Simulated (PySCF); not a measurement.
Caution: the highest occupied level lies above zero, as is common for anions through self-interaction error, even with diffuse functions in the basis, as here.

## CH₃BNSi, SMILES `[N+](#[C-])[B-][SiH3]` (charge -1, multiplicity 3)

Computed with PBE0-D3(BJ)/def2-TZVPD (PySCF 2.14.0).

```yaml
highest_occupied_spin_orbital: 0.08 eV
total_energy: -408.7349 Ha
cost: roughly 110 core-seconds
```

Bond lengths (Å): C1–N2 1.189, N2–B3 1.398, B3–Si4 1.928, Si4–H5 1.516, Si4–H6 1.503, Si4–H7 1.516. Bond angles (°): C1–N2–B3 177.0, N2–B3–Si4 140.0, B3–Si4–H5 117.4, B3–Si4–H6 112.1, B3–Si4–H7 117.5, H5–Si4–H6 103.0, H5–Si4–H7 101.8, H6–Si4–H7 102.9.
Charge -1, spin multiplicity 3.
